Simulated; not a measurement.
Mo(NCO)4 (MoC₄N₄O₄), relaxed as a singlet with RKS PBE-D4/def2-SVP, starting from the GFN2-xTB geometry. Force threshold 0.03 eV/Å.

In the def2 sets Mo takes a core potential; there is no spin–orbit coupling. The restricted singlet is unstable towards broken spin symmetry in Hartree–Fock (as tested in another run); at PBE-D4/def2-SVP this wasn't settled. An occupied level lies above an empty one. At PBE-D4/def2-SVP a triplet of charge 0 lies 0.66 eV below the restricted singlet, each at its own geometry.

Start:

```xyz
13

Mo    0.0000   -0.0017   -0.0011
N     1.8501    0.3967   -0.1915
C     3.0157    0.6502   -0.3072
O     4.1409    0.8958   -0.4184
N    -0.2329    0.1853   -1.8794
C    -0.3741    0.3020   -3.0639
O    -0.5113    0.4158   -4.2074
N    -1.8489   -0.4069    0.1877
C    -3.0135   -0.6631    0.3074
O    -4.1379   -0.9097    0.4237
N     0.2315   -0.1801    1.8785
C     0.3723   -0.2887    3.0638
O     0.5080   -0.3957    4.2079
```

```csv
step,energy (eV),largest force component (eV/Å),SCF passes
1,-20122.1534,2.035,27
2,-20122.5225,0.166,23
3,-20122.5235,0.011,23
4,-20122.5235,0.011,22
5,-20122.5237,0.013,22
6,-20122.5239,0.014,22
7,-20122.5244,0.017,22
8,-20122.5251,0.022,21
9,-20122.5264,0.029,21
10,-20122.5288,0.038,20
11,-20122.5329,0.051,20
12,-20122.5401,0.068,20
13,-20122.5526,0.090,21
14,-20122.5740,0.118,21
15,-20122.6096,0.152,20
16,-20122.6653,0.190,20
17,-20122.7449,0.223,21
18,-20122.8411,0.226,27
19,-20122.9577,0.119,27
20,-20123.0665,0.141,28
21,-20123.1290,0.129,29
22 (rejected),-20123.0428,1.453,30
23,-20123.1490,0.070,22
24,-20123.1610,0.046,24
25,-20123.1680,0.037,25
26,-20123.1689,0.031,25
27,-20123.1704,0.085,31
28,-20123.1707,0.061,33
29,-20123.1712,0.004,28
```

Force components are those of the run's own axes.

End:

```xyz
13

Mo   -0.0012    0.0000    0.0009
N     1.8209   -0.5110   -0.2719
C     2.9910   -0.8208   -0.4460
O     4.1249   -1.1102   -0.6134
N    -0.3827    1.0302   -1.5640
C    -0.6233    1.6742   -2.5754
O    -0.8549    2.2881   -3.5586
N    -1.4652   -1.2285    0.0616
C    -2.4132   -1.9999    0.1027
O    -3.3360   -2.7375    0.1439
N     0.0242    0.7097    1.7762
C     0.0460    1.1465    2.9182
O     0.0694    1.5593    4.0257
```

By distances, no bond broke or formed. The bond that changes most is C3–O4, from 1.16 to 1.18 Å (atoms count from 1).

The force fell under the threshold at step 3, but the optimiser went on and released 0.648 eV more. No frequencies were taken in this run, so the end may be a saddle point.

Hardware: 4 threads of Intel Xeon Platinum 8259CL on a shared host. Wall time 69 s.
